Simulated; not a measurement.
Values are calculated unless marked as measured or tabulated.
Question: The mendelevium ion Md11+ is in [Hg] 5f7 6p3. Code: a radial shooting solver on a logarithmic mesh with Libxc functionals. Model: scalar-relativistic Kohn-Sham, r2SCAN, spin-polarised, spherical densities, finite nucleus; meta-GGA in the generalised Kohn-Sham scheme; Fermi nuclear charge, rms radius of each element as measured or else 0.836 A^(1/3) + 0.57 fm. Open shells are filled with parallel spins first. One electron is removed from 5d, 6p, 5f, 6s in turn, with full relaxation. Which removal costs least, and what does each cost?

Answer: 6p 197.83 eV; 5f 204.07 eV; 6s 236.80 eV; 5d 344.12 eV. The 6p electron leaves first.

Cost: 5 timed runs behind this took 0.55 to 0.58 s of wall time each (median 0.55 s), on one thread (processor not recorded).
